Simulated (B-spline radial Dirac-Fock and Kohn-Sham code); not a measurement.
## Magnetic form factor of the 6d shell of Rf⁺

System: rutherfordium as Rf⁺, [Rn] 5f14 6d1 7s2 (predicted ground configuration).

Input file task.json (cfg lists n, l and occupation; rrms is the nuclear radius in fm):

```json
{"items": [{
  "Z": 104,
  "q": 1,
  "cfg": [[1, 0, 2], [2, 0, 2], [2, 1, 6], [3, 0, 2], [3, 1, 6], [3, 2, 10], [4, 0, 2], [4, 1, 6], [4, 2, 10], [4, 3, 14], [5, 0, 2], [5, 1, 6], [5, 2, 10], [5, 3, 14], [6, 0, 2], [6, 1, 6], [6, 2, 1], [7, 0, 2]],
  "A": 267,
  "rrms": 5.9532,
  "do": ["scatter"],
  "s": [0.0, 0.05, 0.1, 0.15, 0.2, 0.25, 0.3, 0.35, 0.4, 0.45, 0.5, 0.6, 0.7, 0.8, 0.9, 1.0, 1.1, 1.2, 1.4, 1.6, 1.8, 2.0, 2.5, 3.0, 3.5, 4.0, 5.0, 6.0],
  "pz": [0, 0.1, 0.2, 0.3, 0.4, 0.5, 0.6, 0.8, 1.0, 1.2, 1.4, 1.6, 1.8, 2.0, 2.5, 3.0, 4.0, 5.0, 7.0, 10.0, 15.0, 20.0, 30.0, 40.0, 60.0, 100.0],
  "hv_scatter": [1000, 2000, 5000, 8047.8, 10000, 50000, 100000, 500000]
}]}
```

Command: `python xray_run.py task.json out`

Level of theory: relativistic Hartree-Fock (Dirac-Fock) wave functions, averaged over the configuration; a B-spline atomic structure program. ⟨j_K⟩ is the integral of the 6d radial density with the spherical Bessel function j_K(4πsr), s = sin θ/λ.

```csv
s (Å⁻¹),⟨j0⟩,⟨j2⟩,⟨j4⟩
0,1.0000,0.0000,0.0000
0.05,0.8822,0.0458,0.0010
0.1,0.6079,0.1398,0.0117
0.15,0.3254,0.2082,0.0389
0.2,0.1242,0.2207,0.0729
0.25,0.0147,0.1905,0.0995
0.3,-0.0290,0.1425,0.1115
0.35,-0.0360,0.0945,0.1099
0.4,-0.0266,0.0553,0.0988
0.45,-0.0127,0.0271,0.0829
0.5,-0.0002,0.0090,0.0655
0.6,0.0143,-0.0055,0.0346
0.7,0.0162,-0.0047,0.0139
0.8,0.0119,0.0005,0.0028
0.9,0.0062,0.0052,-0.0013
1,0.0016,0.0076,-0.0015
1.1,-0.0010,0.0080,0.0001
1.2,-0.0019,0.0069,0.0020
1.4,-0.0006,0.0033,0.0045
1.6,0.0014,0.0005,0.0046
```

Radial moments of the shell: ⟨r²⟩ = 6.832, ⟨r⁴⟩ = 83.02, ⟨r⁶⟩ = 1657 in powers of bohr.

Values without a named source are computed, but for edge energies of neutral atoms, which are taken from tables.
